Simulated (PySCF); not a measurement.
**La(III) with different ligands**

Computed with PySCF 2.14.0, PBE0, def2-SVP on the ligands, density fitting, scalar-relativistic core potentials, no spin-orbit coupling, vacuum. The metal has def2-SVP with ECP46. Each complex is relaxed within the symmetry of a template of the same shape. Distances are means of the shortest metal–ligand contacts, charges and spins Mulliken's; removal energies are rigid, with the ligand's formal charge and no counterpoise, so too large; for an anion taken off a cation in vacuum most of it is the attraction of opposite charges, and multiply charged cations can part far more cheaply with an electron moved from ligand to metal. Ligands: NC cyanide bound by N.

| complex | point group | M–first ligand (Å) | charge on M (e) | dipole (D) | HOMO–LUMO gap (eV) | removal of one first-named ligand (eV) | strongest infrared band, degenerate modes summed (cm⁻¹) | unstable modes (below −25 cm⁻¹) |
| --- | --- | --- | --- | --- | --- | --- | --- | --- |
| La(CH3)3 | C3h | 2.519 | 1.23 | 0.00 | 4.06 | 8.86 | – | 4 |
| La(NH2)3 | D3h | 2.345 | 1.09 | 0.00 | 3.65 | 9.56 | – | 4 |

Q: Order these by the energy to remove one first-named ligand, lowest first.
A. La(OH)3
B. La(CN)3
C. La(NC)3

A: B (8.37), C (8.47), A (10.54).

Q: What else do they give?

A: 
```
complex  point group  M–first ligand (Å)  charge on M (e)  dipole (D)  HOMO–LUMO gap (eV)  removal of one first-named ligand (eV)  strongest infrared band, degenerate modes summed (cm⁻¹)  unstable modes (below −25 cm⁻¹)
La(OH)3          C3v               2.182             1.09        1.58                6.09                                   10.54                                                      325                                0
La(CN)3          C3v               2.482             1.41        4.88                5.95                                    8.37                                                      356                                0
La(NC)3          D3h               2.346             1.39        0.00                5.09                                    8.47                                                        –                         1 (soft)
```

Members with unstable modes aren't minima as they stand: saddle points kept by symmetry or, where the modes are soft, flat surfaces and noise. Moved off a saddle point of the template and relaxed again: La(CN)3. One start shape was tried for each, so a minimum needn't be the lowest isomer.

Cost: 20 timed runs behind this (inputs of 7 to 13 atoms) needed 2.1 s to 6.1 min of wall time each (median 64 s), on 2 threads of Intel Xeon at 2.5 GHz (Skylake/Cascade Lake). The hosts were shared with other jobs, which can slow a run.
